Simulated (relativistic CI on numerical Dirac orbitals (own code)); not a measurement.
## Line list: Forbidden lines, Fm66+

These numbers are calculated, not measured: Dirac-Coulomb-Breit CI, KLI orbitals optimised for each configuration, model QED (radiative potential, 1s self-energy scaled to tabulated hydrogen-like ionisation energies), unscaled Slater integrals (own radial code, finite nucleus).

Configuration list (outside the closed core [Ar] 3d10): 4s2.4p4, 4s2.4p3.4d, 4s.4p5, 4p6, 4s2.4p3.4f, 4s.4p4.4d, 4s.4p4.4f, 4s2.4p2.4d.4f, 4s.4p3.4d2, 4p5.4d, 4p5.4f, 4p4.4d2, 4p3.4d3, 4p3.4d2.4f. Double excitations out of closed p, d and f shells are left out; levels of such configurations are missing from the list, as are those of other unlisted configurations, and high levels can miss mixing partners.

```
λ vac (Å)                  Lower                   Upper  Type   A (s⁻¹)  log gf
   13.259   4s2.4p3.4d 3F°_3 [6]  4s.4p3.4d2 3G°_3 [122]    E2  2.33e+09   -3.37
   13.518   4s2.4p3.4d 3D°_2 [3]  4s.4p3.4d2 3F°_4 [113]    E2  9.34e+08   -3.64
   13.581   4s2.4p3.4d 3F°_4 [7]  4s.4p3.4d2 3H°_6 [131]    E2  1.97e+09   -3.15
   13.616   4s2.4p3.4d 3F°_3 [6]  4s.4p3.4d2 3F°_4 [113]    E2  2.47e+09   -3.21
   13.788   4s2.4p3.4d 3F°_4 [7]  4s.4p3.4d2 5G°_5 [128]    E2  1.05e+09   -3.48
   24.621   4s2.4p3.4d 3F°_4 [7]   4s2.4p3.4d 1F°_3 [40]    M1  4.27e+08   -3.57
   24.903  4s2.4p3.4d 5D°_4 [34]  4s2.4p3.4d 3F°_4 [166]    M1  6.78e+08   -3.25
   24.965      4s2.4p4 3P_1 [11]       4s2.4p4 3P_0 [63]    M1  2.03e+09   -3.72
   25.258       4s2.4p4 3P_2 [1]       4s2.4p4 1D_2 [12]    E2  1.57e+08   -4.12
   25.258       4s2.4p4 3P_2 [1]       4s2.4p4 1D_2 [12]    M1  4.93e+08   -3.63
   25.398   4s2.4p3.4d 3D°_2 [3]   4s2.4p3.4d 3G°_4 [27]    E2  4.71e+07   -4.39
   25.528   4s2.4p3.4d 3F°_4 [7]   4s2.4p3.4d 3G°_5 [36]    E2  9.72e+07   -3.98
   25.528   4s2.4p3.4d 3F°_4 [7]   4s2.4p3.4d 3G°_5 [36]    M1  1.60e+08   -3.77
   25.592       4s2.4p4 3P_2 [1]       4s2.4p4 3P_1 [11]    M1  8.16e+08   -3.62
   25.668   4s2.4p3.4d 3F°_4 [7]   4s2.4p3.4d 3F°_4 [35]    M1  1.17e+08   -3.98
   25.747   4s2.4p3.4d 3F°_3 [6]   4s2.4p3.4d 3G°_4 [27]    E2  1.05e+08   -4.03
   25.747   4s2.4p3.4d 3F°_3 [6]   4s2.4p3.4d 3G°_4 [27]    M1  1.56e+08   -3.86
   26.142   4s2.4p3.4d 3F°_4 [7]   4s2.4p3.4d 5D°_4 [34]    M1  6.28e+08   -3.24
   26.429       4s2.4p4 1S_0 [2]       4s2.4p4 3P_1 [11]    M1  3.03e+08   -4.02
   27.519   4s2.4p3.4d 3D°_3 [9]   4s2.4p3.4d 5D°_4 [34]    M1  2.83e+08   -3.54
```

Terms are leading LS components. Brackets give the number of a level in order of energy, since labels repeat. The list gives strong lines, with weight on those to low levels, among the lowest 200 of 2773 levels, so that lines to higher ones, which can be the strongest, are missing. Levels whose partners in the same complex of configurations lie outside the list can be far off, and so can their lines. Rates are taken at the computed energies, electric ones in the length gauge.

At this charge energies of transitions that change n are usually good to better than 1 %, and those within a shell (Δn = 0) to a few per cent.

LS names give the leading component of a level, which can be under half, so a name can repeat, a term be missing and a line seem to break the LS rules.

Run time: the run behind this needed 3.9 s (wall time) on one thread of Arm Neoverse N1. The host was shared with other jobs, which can slow a run.
